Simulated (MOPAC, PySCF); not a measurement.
[Pt(CO)3], neutral singlet in the gas phase. 

Cartesian coordinates (Å):
```xyz
7

Pt     0.0010    -0.0025     0.0168
O     -2.6066    -0.9489     1.4205
C     -1.6394    -0.5973     0.8985
O      0.5330    -0.6993    -2.9654
C      0.3314    -0.4416    -1.8590
O      2.1173     1.6442     1.5904
C      1.3295     1.0335     1.0096
```
Charge 0, spin multiplicity 1.

All levels are single points at this geometry (TPSS-D3(BJ)/def2-SVP); Pople sets use spherical d functions. Orbital energies aren't observables, and empty levels follow the basis.

PBE-D3(BJ)/def2-TZVP in PySCF gives dipole (D) = 0.01.

Estimate the dipole (D) from each of these levels: TPSSh-D3(BJ)/def2-TZVP in PySCF; B3LYP/6-311+G** (LANL2DZ on Pt) in PySCF; BP86/6-31G* (LANL2DZ on Pt) in PySCF; M06-2X/6-31G* (LANL2DZ on Pt) in PySCF; SVWN5/6-31G* (LANL2DZ on Pt) in PySCF; HF/6-31G* (LANL2DZ on Pt) in PySCF; PM6 in MOPAC; PM7 in MOPAC.


```csv
level,dipole (D)
TPSSh-D3(BJ)/def2-TZVP in PySCF,0.01
B3LYP/6-311+G** (LANL2DZ on Pt) in PySCF,0.01
BP86/6-31G* (LANL2DZ on Pt) in PySCF,0.01
M06-2X/6-31G* (LANL2DZ on Pt) in PySCF,0.01
SVWN5/6-31G* (LANL2DZ on Pt) in PySCF,0.01
HF/6-31G* (LANL2DZ on Pt) in PySCF,0.01
PM6 in MOPAC,0.01
PM7 in MOPAC,0.04
```
